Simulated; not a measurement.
The numbers below are computed, except where a source is named.
All-electron atom: the helium ion He+ in 1s0.5 2s0.5 (fractional occupations, a model configuration). Level of theory: Dirac Kohn-Sham, PBE, spin-unpolarised, spherical densities, finite nucleus; Gaussian nuclear charge, rms radius 1.6755 fm (a radial shooting solver on a logarithmic mesh with Libxc functionals).

Normalised radial functions P(r) = r R(r) (large component), r in bohr:

```
   r/bohr * 2s1/2, o 2p1/2 (the largest magnitude, 0.581, reaches the edge; | marks zero, & curves that meet)
  0.03035                             o *
  0.04047                             o  *
  0.05441                             o   *
  0.07258                             o    *
   0.0968                             o     *
   0.1291                             |o      *
   0.1736                             |o        *
   0.2315                             | o        *
   0.3088                             |  o         *
   0.4118                             |    o       *
   0.5537                             |      o   *
   0.7385                             |      *   o
    0.985                             |*             o
    1.314                    *        |                   o
    1.752           *                 |                       o
    2.356   *                         |                         o
    3.142  *                          |                        o
    4.191        *                    |                 o
    5.589                  *          |         o
    7.515                         *   |   o
    10.02                            *|o
```

2s1/2: eigenvalue -8.870 eV, 1 radial node at r = 1.00 bohr, <r> = 3.29 bohr, 90 % of the charge inside 5.01 bohr. 2p1/2 (empty): eigenvalue -7.989 eV, 0 radial nodes, <r> = 2.96 bohr, 90 % of the charge inside 4.74 bohr.

The run behind this took 0.06 s of wall time on one thread (processor not recorded).
